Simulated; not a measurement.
Valence configurations of the uranium ion U+ (all share [Rn]). Calculated with a radial shooting solver on a logarithmic mesh with Libxc functionals: scalar-relativistic Kohn-Sham, BLYP, spin-unpolarised, spherical densities, finite nucleus; Fermi nuclear charge, rms radius 5.8571 fm. Order these by energy: 5f2.5 6d0.5 7s1 7p1; 5f3 6d1 7s1; 5f4.5 6d0.5; 5f2 6d1 7s2; 5f3 7s1 7p1; 5f2.5 6d0.5 7s2; 5f3 7s2; 5f2.5 6d0.5 7p2; 5f3 7s1.5 7p0.5; 5f2.5 7s2 7p0.5.

Answer. From the lowest, in eV above it: 5f3 7s2 0.000; 5f2.5 6d0.5 7s2 1.225; 5f3 6d1 7s1 1.367; 5f3 7s1.5 7p0.5 2.099; 5f2.5 7s2 7p0.5 2.997; 5f2 6d1 7s2 3.017; 5f4.5 6d0.5 3.332; 5f3 7s1 7p1 4.246; 5f2.5 6d0.5 7s1 7p1 5.612; 5f2.5 6d0.5 7p2 10.187. NIST lists [Rn] 5f3 7s2 as the ground configuration; this level of theory agrees among the configurations tried. The energies are those of spherical spin-averaged densities, not of single terms.

Cost: 10 timed runs behind this took 0.17 to 0.2 s of wall time each (median 0.18 s), on one thread of Arm Neoverse V2. The hosts were shared with other jobs, which can slow a run.
